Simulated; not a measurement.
Task: Species: Ac4+. Configuration: [Hg] 6p(1/2: 2, 3/2: 3) (the NIST ground configuration). All-electron calculation, Dirac Kohn-Sham, relativistic LDA (MacDonald-Vosko exchange, VWN5 correlation), spin-unpolarised, spherical densities, finite nucleus; Fermi nuclear charge, rms radius 5.6697 fm. Program: a radial shooting solver on a logarithmic mesh with Libxc functionals. Some entries of the table are withheld. Estimate them.

| orbital | occ. | eigenvalue (Ry) | r(max) (bohr) |
|---|---|---|---|
| 1s1/2 | 2 | (1) | 0.008669 |
| 2s1/2 | 2 | -1440.118 | 0.05130 |
| 2p1/2 | 2 | -1389.065 | 0.03690 |
| 2p3/2 | 4 | -1153.862 | 0.04541 |
| 3s1/2 | 2 | -361.2623 | 0.1445 |
| 3p1/2 | 2 | -337.7273 | 0.1339 |
| 3p3/2 | 4 | -283.9552 | 0.1509 |
| 3d3/2 | 4 | -245.6954 | 0.1162 |
| 3d5/2 | 6 | -234.5264 | 0.1208 |
| 4s1/2 | 2 | -91.63375 | 0.3221 |
| 4p1/2 | 2 | -81.07324 | 0.3181 |
| 4p3/2 | 4 | -67.26920 | 0.3516 |
| 4d3/2 | 4 | -50.14505 | 0.3397 |
| 4d5/2 | 6 | -47.56973 | 0.3496 |
| 4f5/2 | 6 | -25.01846 | 0.2996 |
| 4f7/2 | 8 | -24.36670 | 0.3039 |
| 5s1/2 | 2 | -21.69035 | 0.6764 |
| 5p1/2 | 2 | -17.68851 | 0.6985 |
| 5p3/2 | 4 | -14.56259 | 0.7708 |
| 5d3/2 | 4 | -8.69145 | 0.8440 |
| 5d5/2 | 6 | -8.23480 | 0.8687 |
| 6s1/2 | 2 | -5.42581 | 1.456 |
| 6p1/2 | 2 | (2) | 1.589 |
| 6p3/2 | 3 | (3) | 1.766 |

Result: 
(1) 1s1/2 eigenvalue (Ry): -7788.894
(2) 6p1/2 eigenvalue (Ry): -4.26568
(3) 6p3/2 eigenvalue (Ry): -3.71205

The run behind this took 0.16 s of wall time on one thread (processor not recorded).
